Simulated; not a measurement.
All-electron atom: the radon ion Rn+ in [Hg] 6p5 (the NIST ground configuration). Method: Dirac Kohn-Sham, PBE, spin-unpolarised, spherical densities, point nucleus; open shells are shared between the two j in proportion to 2j + 1; computed with a radial shooting solver on a logarithmic mesh with Libxc functionals.

Normalised radial functions P(r) = r R(r) (large component), r in bohr:

| r | 5d3/2 | 6s1/2 | 6p3/2 |
|---|---|---|---|
| 0.002652 | 0.0004 | 0.0823 | 0.0044 |
| 0.003565 | 0.0007 | 0.0933 | 0.0074 |
| 0.004832 | 0.0015 | 0.1013 | 0.0124 |
| 0.006548 | 0.0032 | 0.1023 | 0.0205 |
| 0.008874 | 0.0066 | 0.0913 | 0.0329 |
| 0.01193 | 0.0133 | 0.0635 | 0.0502 |
| 0.01617 | 0.0271 | 0.0138 | 0.0732 |
| 0.02192 | 0.0535 | -0.0543 | 0.0986 |
| 0.0297 | 0.1007 | -0.1232 | 0.1173 |
| 0.03993 | 0.1744 | -0.1569 | 0.1131 |
| 0.05412 | 0.2770 | -0.1134 | 0.0663 |
| 0.07335 | 0.3780 | 0.0235 | -0.0286 |
| 0.0994 | 0.4028 | 0.1823 | -0.1336 |
| 0.1336 | 0.2569 | 0.2060 | -0.1599 |
| 0.1811 | -0.0988 | -0.0022 | -0.0365 |
| 0.2455 | -0.4895 | -0.2734 | 0.1684 |
| 0.3327 | -0.5612 | -0.2367 | 0.2237 |
| 0.4473 | -0.1255 | 0.1610 | 0.0017 |
| 0.6062 | 0.5988 | 0.4658 | -0.3055 |
| 0.8215 | 1.0786 | 0.1955 | -0.3167 |
| 1.113 | 1.0213 | -0.4511 | 0.0656 |
| 1.497 | 0.6385 | -0.8532 | 0.5226 |
| 2.029 | 0.2651 | -0.7704 | 0.7397 |
| 2.75 | 0.0703 | -0.4207 | 0.6223 |
| 3.726 | 0.0106 | -0.1392 | 0.3467 |
| 5.01 | 0.0008 | -0.0273 | 0.1305 |
| 6.79 | 0.0000 | -0.0024 | 0.0280 |

5d3/2: eigenvalue -57.963 eV, 2 radial nodes at r = 0.168, 0.473 bohr, <r> = 1.06 bohr, 90 % of the charge inside 1.56 bohr. 6s1/2: eigenvalue -30.605 eV, 5 radial nodes at r = 0.0173, 0.0703, 0.181, 0.403, 0.906 bohr, <r> = 1.84 bohr, 90 % of the charge inside 2.65 bohr. 6p3/2: eigenvalue -14.877 eV, 4 radial nodes at r = 0.0677, 0.191, 0.448, 1.07 bohr, <r> = 2.44 bohr, 90 % of the charge inside 3.57 bohr.

The calculation behind this took 0.18 s on one thread (processor not recorded).
